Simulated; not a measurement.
B4C⁺, relaxed as a doublet with UKS PBE0-D4/def2-SVP, starting from the GFN1-xTB geometry. Force threshold 0.02 eV/Å.

The charge 1 doublet is spin-contaminated (final ⟨S²⟩ up to 2.20, 0.75 for a pure state). Another isomer (doublet) lies 2.65 eV lower at PBE0-D4/def2-TZVP; other spin states weren't run for this one.

Start:

```xyz
5

B     1.482   -0.594    1.737
B    -0.860    0.875   -0.619
B    -0.376    0.728   -2.075
B    -0.740   -0.510    0.165
C     0.494   -0.498    0.792
```

Estimate the energy that the relaxation releases and the steps that it takes.

102.5 kJ/mol, in 14 steps; 74 s on 4 threads of Arm Neoverse V2 on a shared host. No frequencies were taken in this run, so the end may be a saddle point.

Does the start keep its bonding?

By distances, no bond broke or formed. The bond that changes most is B2–B3, from 1.54 to 1.60 Å (atoms count from 1).

Predict the relaxed structure.


Cartesian coordinates in Å:
```
B 1.217 -1.128 2.394
B -0.615 0.567 -1.205
B -1.285 1.193 -2.520
B 0.052 -0.048 0.093
C 0.631 -0.584 1.238
```
Bond lengths: 2 × B–B 1.58 to 1.60 Å; 2 × B–C 1.39 to 1.41 Å.
